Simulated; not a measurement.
A set of 12 reactions (ligand exchange), with CCSD(T)/CBS values in kJ/mol:

```json
{"reaction": "`CN(C)BO` + `[OH][SnH3]` → `OB[O][SnH3]` + `CNC`", "ΔE": "-25.3"}
{"reaction": "`C[O][Ga]([SH])[Cl]` + CH₃NH₂ → `C[NH][Ga]([SH])[Cl]` + CH₃OH", "ΔE": "11.3"}
{"reaction": "`[F][Ti]([F])([F])[O][SiH3]` + `[OH][SnH]([F])[F]` → `[F][SnH]([F])[O][SiH3]` + `[OH][Ti]([F])([F])[F]`", "ΔE": "14.1"}
{"reaction": "`O[SiH2]C[SiH2]Cl` + H–F → `F[SiH2]C[SiH2]Cl` + H₂O", "ΔE": "-43.7"}
{"reaction": "`F[SiH](F)O[SiH2]Cl` + `CNC(C)C` → `CC(C)N(C)[SiH2]Cl` + `O[SiH](F)F`", "ΔE": "49.0"}
{"reaction": "`C[O][Ga]([SH])[Cl]` + HBr → `C[O][Ga]([SH])[Br]` + HCl", "ΔE": "-13.2"}
{"reaction": "`[CH3][In]([NH2])[SH]` + H₂S → `[NH2][In]([SH])[SH]` + CH₄", "ΔE": "-107.6"}
{"reaction": "`F[Si](Cl)(Cl)O[SiH3]` + HI → `F[Si](Cl)(Cl)I` + `O[SiH3]`", "ΔE": "57.5"}
{"reaction": "`[SiH3][CH]([SiH3])[GaH2]` + `[OH][GeH2][OH]` → `[OH][GeH2][O][SiH3]` + `[SiH3][CH2][GaH2]`", "ΔE": "-86.4"}
{"reaction": "`CB(O)C(=N)S` + CH₃NH₂ → `CNB(C)O` + `N=CS`", "ΔE": "-100.4"}
{"reaction": "`[F][Ti]([F])([F])[O][SiH3]` + `BN[SiH2]C` → `BN([SiH3])[SiH2]C` + `[OH][Ti]([F])([F])[F]`", "ΔE": "71.4"}
{"reaction": "`[GaH2][O][GeH3]` + `[GeH3][TeH]` → `[GaH2][Te][GeH3]` + `[OH][GeH3]`", "ΔE": "-50.5"}
```

Gas-phase electronic energies from the program, PBE0-D4/def2-TZVP geometries. CCSD(T)/CBS is the MP2 limit (def2-TZVPP, def2-QZVPP) plus CCSD(T) − MP2 in def2-TZVPP, frozen cores. This one scheme is used for every species. Functionals use def2-TZVPP. B3LYP here is the variant with VWN-RPA as its local correlation; programs differ in this. def2 core potentials past Kr. For Br, Ga, Ge, I, In, Sn, Te, Ti outer-core shells are correlated without core-valence functions, which leaves a few kJ/mol of doubt a bond. Scalar relativity is left out up to krypton. One conformer a species, not always the lowest.

(1) Give the mean, mean absolute and largest difference (level minus CCSD(T)/CBS, kJ/mol) for: PBE-D4, PBE0-D4, ωB97X-V, B2PLYP, PBE, r2SCAN, PBE0, B3LYP, CCSD(T)/def2-TZVPP, HF/def2-QZVPP, MP2/def2-QZVPP, HF/CBS(def2), MP2/CBS(def2), CCSD/CBS(def2). (An estimate is asked.)

The largest T1 diagnostic in the set is 0.023, for `[OH][Ti]([F])([F])[F]` (customary mark 0.02).

CCSD(T)/CBS is a level of theory with its own doubt, and the functionals carry their triple-zeta basis error, so these figures describe this set and don't rank the functionals.

Answers

(1) The calculation gave: 
| level | mean | mean absolute | largest |
| --- | --- | --- | --- |
| PBE-D4 | -0.7 | 5.5 | -15.3 |
| PBE0-D4 | -1.1 | 3.9 | -7.6 |
| ωB97X-V | 1.0 | 2.5 | 9.1 |
| B2PLYP | 1.4 | 5.3 | -10.4 |
| PBE | -0.2 | 4.3 | -16.0 |
| r2SCAN | 0.3 | 3.0 | 7.1 |
| PBE0 | -0.6 | 3.1 | -8.3 |
| B3LYP | 1.5 | 6.8 | -13.4 |
| CCSD(T)/def2-TZVPP | 2.1 | 3.3 | 10.3 |
| HF/def2-QZVPP | 2.0 | 15.4 | -32.9 |
| MP2/def2-QZVPP | -0.9 | 1.9 | -6.2 |
| HF/CBS(def2) | 2.1 | 15.5 | -33.2 |
| MP2/CBS(def2) | -1.9 | 2.9 | -11.2 |
| CCSD/CBS(def2) | 0.2 | 2.0 | 4.7 |

Wall-clock times of runs on species here (2 to 19 atoms): PBE-D4/def2-TZVPP single point (44 runs), 0.2 to 11 s each on 2 to 4 threads, plus one NVIDIA H100 GPU for 2 of the runs; PBE0-D4/def2-TZVPP single point (44 runs), 0.15 to 14 s each on 2 to 4 threads, plus one NVIDIA H100 GPU for 2 of the runs; CCSD(T)/def2-QZVPP single point (12 runs), 0.75 s to 1.9 min each on 2 to 4 threads, plus one NVIDIA H100 GPU for 2 of the runs; MP2/def2-QZVPP single point (32 runs), 3.6 to 65 s each on 2 to 4 threads, plus one NVIDIA H100 GPU for 3 of the runs; CCSD(T)/def2-TZVPP single point (44 runs), 0.25 s to 10 min each on 2 to 4 threads, plus one NVIDIA H100 GPU for 4 of the runs; PBE0-D4/def2-TZVP vibrational analysis (38 runs), 0.8 s to 6.8 min each on 2 to 4 threads, plus one NVIDIA H100 GPU for 2 of the runs. They ran on various AMD EPYC, Arm Neoverse and Intel Xeon processors (where recorded). Some hosts and some GPUs were shared with other jobs. The program was a development build.
